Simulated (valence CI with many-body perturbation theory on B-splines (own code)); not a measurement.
## Bh XLII: electric-dipole lines

Computed by relativistic CI+MBPT: six valence electrons over a frozen Dirac-Fock core [Kr] 4d10 4f14, radial functions for each j: 9 s, 9 p, 8 d, 6 f, 3 g, 1 h, with the one-electron correlation potential Σ1, the two-electron term Σ2, the three-electron term Σ3, Breit, model QED; selected CI, second order for the rest, scaled by the run's own slope (own B-spline code, finite nucleus).

The last digits are not significant, and no measured levels were compared; by estimate large intervals hold to a few tenths of a per cent, small ones and those within an open d or f shell to about a per cent. The list stops below the first excitations out of the core. The start configuration was taken from a lighter ion of the sequence.

Lines 1 to 36 of 36 in falling wavelength, among levels below 2562300 cm⁻¹, chosen from the strongest by gf and those to the six lowest levels. Wavelengths and rates use the calculated energies. Electric multipoles are in the length gauge with retardation, E1 and E2 with the static RPA response of the core. Weak lines are less certain than strong ones. Lines between different terms over intervals too small for the method are left out, as are lines whose strength nearly cancels. The highest levels of a list are the least certain.

Levels are named by their leading jj configuration (3d3/2^4 stands for four electrons in 3d with j = 3/2), which in mixed levels can hold well under half, so a name can repeat and another be missing.

```
λ vac (nm)                           Upper                           Lower   A (s⁻¹)  S (a.u.) with core polarisation  S without
     528.7  (5s^2 5p1/2^2 5p3/2 5d5/2) J=3        (5s^2 5p1/2 5p3/2^3) J=2  1.72e+01                         8.78e-06   1.04e-05
     507.7        (5s^2 5p1/2 5p3/2^3) J=1  (5s^2 5p1/2^2 5p3/2 5d5/2) J=2  5.60e+02                         1.08e-04   1.31e-04
     233.0  (5s^2 5p1/2^2 5p3/2 5d5/2) J=1        (5s^2 5p1/2 5p3/2^3) J=2  4.65e+03                         8.71e-05   1.03e-04
     214.7        (5s^2 5p1/2 5p3/2^3) J=2  (5s^2 5p1/2^2 5p3/2 5d5/2) J=2  9.30e+03                         2.27e-04   2.71e-04
     169.4      (5s^2 5p1/2^2 5d3/2^2) J=0        (5s 5p1/2^2 5p3/2^3) J=1  1.43e+03                         3.43e-06   3.96e-06
     143.3  (5s^2 5p1/2^2 5p3/2 5d5/2) J=1        (5s^2 5p1/2 5p3/2^3) J=1  1.11e+02                         4.83e-07   4.62e-07
     121.5      (5s^2 5p1/2^2 5d3/2^2) J=2        (5s 5p1/2^2 5p3/2^3) J=2  2.98e+02                         1.32e-06   1.60e-06
     33.35        (5s^2 5p1/2 5p3/2^3) J=1  (5s^2 5p1/2^2 5p3/2 5d3/2) J=1  8.49e+04                         4.67e-06   6.56e-06
     32.61        (5s^2 5p1/2 5p3/2^3) J=1  (5s^2 5p1/2^2 5p3/2 5d3/2) J=0  4.90e+05                         2.51e-05   2.84e-05
     30.87        (5s^2 5p1/2 5p3/2^3) J=1  (5s^2 5p1/2^2 5p3/2 5d3/2) J=2  4.34e+05                         1.89e-05   2.20e-05
     30.82        (5s^2 5p1/2 5p3/2^3) J=2  (5s^2 5p1/2^2 5p3/2 5d3/2) J=3  4.95e+05                         3.57e-05   3.92e-05
     30.61        (5s^2 5p1/2 5p3/2^3) J=2  (5s^2 5p1/2^2 5p3/2 5d3/2) J=1  2.53e+06                         1.79e-04   2.14e-04
     28.50        (5s^2 5p1/2 5p3/2^3) J=2  (5s^2 5p1/2^2 5p3/2 5d3/2) J=2  5.67e+05                         3.24e-05   4.06e-05
     12.38        (5s 5p1/2^2 5p3/2^3) J=2        (5s^2 5p1/2 5p3/2^3) J=2  1.60e+10                         7.50e-02   8.78e-02
     11.98        (5s 5p1/2^2 5p3/2^3) J=2        (5s^2 5p1/2 5p3/2^3) J=1  1.96e+10                         8.33e-02   9.74e-02
     11.81      (5s^2 5p1/2^2 5d3/2^2) J=2  (5s^2 5p1/2^2 5p3/2 5d5/2) J=1  1.85e+08                         7.51e-04   8.24e-04
     11.48      (5s^2 5p1/2^2 5d3/2^2) J=2  (5s^2 5p1/2^2 5p3/2 5d5/2) J=3  1.61e+08                         6.02e-04   6.82e-04
     11.26        (5s 5p1/2^2 5p3/2^3) J=1        (5s^2 5p1/2 5p3/2^3) J=2  5.01e+10                         1.06e-01   1.23e-01
     11.06      (5s^2 5p1/2^2 5d3/2^2) J=0  (5s^2 5p1/2^2 5p3/2 5d5/2) J=1  1.24e+08                         8.27e-05   9.10e-05
     10.93        (5s 5p1/2^2 5p3/2^3) J=1        (5s^2 5p1/2 5p3/2^3) J=1  9.68e+09                         1.87e-02   2.19e-02
     10.68      (5s^2 5p1/2^2 5d3/2^2) J=2  (5s^2 5p1/2^2 5p3/2 5d5/2) J=2  3.00e+07                         9.02e-05   1.05e-04
     8.430  (5s^2 5p1/2^2 5p3/2 5d3/2) J=1      (5s^2 5p1/2^2 5p3/2^2) J=0  1.80e+10                         1.60e-02   1.79e-02
     8.235      (5s^2 5p1/2^2 5d3/2^2) J=2  (5s^2 5p1/2^2 5p3/2 5d3/2) J=3  2.32e+10                         3.19e-02   3.59e-02
     8.220      (5s^2 5p1/2^2 5d3/2^2) J=2  (5s^2 5p1/2^2 5p3/2 5d3/2) J=1  3.02e+10                         4.13e-02   4.63e-02
     8.194  (5s^2 5p1/2^2 5p3/2 5d3/2) J=2      (5s^2 5p1/2^2 5p3/2^2) J=2  2.80e+10                         3.81e-02   4.28e-02
     8.060      (5s^2 5p1/2^2 5d3/2^2) J=2  (5s^2 5p1/2^2 5p3/2 5d3/2) J=2  3.04e+10                         3.93e-02   4.42e-02
     8.035  (5s^2 5p1/2^2 5p3/2 5d3/2) J=1      (5s^2 5p1/2^2 5p3/2^2) J=2  5.22e+10                         4.01e-02   4.49e-02
     8.021  (5s^2 5p1/2^2 5p3/2 5d3/2) J=3      (5s^2 5p1/2^2 5p3/2^2) J=2  4.67e+09                         8.33e-03   9.40e-03
     7.852      (5s^2 5p1/2^2 5d3/2^2) J=0  (5s^2 5p1/2^2 5p3/2 5d3/2) J=1  1.07e+11                         2.56e-02   2.87e-02
     6.559  (5s^2 5p1/2^2 5p3/2 5d5/2) J=2      (5s^2 5p1/2^2 5p3/2^2) J=2  3.84e+11                         2.67e-01   2.99e-01
     6.427  (5s^2 5p1/2^2 5p3/2 5d5/2) J=1      (5s^2 5p1/2^2 5p3/2^2) J=0  6.26e+11                         2.46e-01   2.75e-01
     6.289  (5s^2 5p1/2^2 5p3/2 5d5/2) J=3      (5s^2 5p1/2^2 5p3/2^2) J=2  1.15e+12                         9.85e-01   1.10e+00
     6.195  (5s^2 5p1/2^2 5p3/2 5d5/2) J=1      (5s^2 5p1/2^2 5p3/2^2) J=2  7.47e+10                         2.63e-02   2.96e-02
     4.204        (5s 5p1/2^2 5p3/2^3) J=2      (5s^2 5p1/2^2 5p3/2^2) J=2  1.30e+12                         2.38e-01   2.72e-01
     4.165        (5s 5p1/2^2 5p3/2^3) J=1      (5s^2 5p1/2^2 5p3/2^2) J=0  8.51e+11                         9.11e-02   1.04e-01
     4.067        (5s 5p1/2^2 5p3/2^3) J=1      (5s^2 5p1/2^2 5p3/2^2) J=2  1.81e+12                         1.80e-01   2.06e-01
```

Cost: the run behind this needed 7.9 min of wall time on one thread of Intel Xeon at 2.3 GHz. The host was shared, so the time is rough.
